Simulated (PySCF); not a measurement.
Task: Give a PBE0-D3(BJ)/def2-SVP geometry of `COBBr`.

Result: 
```
atom  x, y, z in Å
C1    -0.5929    0.4576    0.0820
O2     0.3528   -0.5853    0.0755
B3     1.6651   -0.5065   -0.1225
Br4    2.5783    1.1676   -0.4539
H5    -0.1221    1.4385   -0.0817
H6    -1.1107    0.4559    1.0520
H7    -1.3317    0.2687   -0.7102
H8     2.3237   -1.5122   -0.0963
```

Any rigid rotation of these coordinates is as good. Atoms count from 1 in this order. The 4 heavy atoms lie in one plane (0.001 Å rms). Of the pairs four or more bonds apart, Br4···H5 is among the closest relative to their van der Waals radii: 2.74 Å, 90 % of the sum of Bondi's values. B3 (three-coordinate boron) is planar (angles 122.9°, 119.2° and 118.0°, sum 360.0°, 0.00 Å off the plane of its three neighbours).

Bonds between heavy atoms (Å): C1–O2 1.408, O2–B3 1.330, B3–Br4 1.935.

Computed with PBE0-D3(BJ)/def2-SVP geometry optimisation, gas phase (PySCF).

Point group: Cs (every atom within 0.08 Å of its image). No PBE0-D3(BJ)/def2-SVP frequencies stand behind this structure, so it isn't proved a minimum. The numbers are those of one conformer (C1–O2–B3–Br4 0°).

Run time: the PBE0-D3(BJ)/def2-SVP geometry optimisation behind this (8 atoms in its input) took 14 s (wall time) on one thread (processor not recorded).
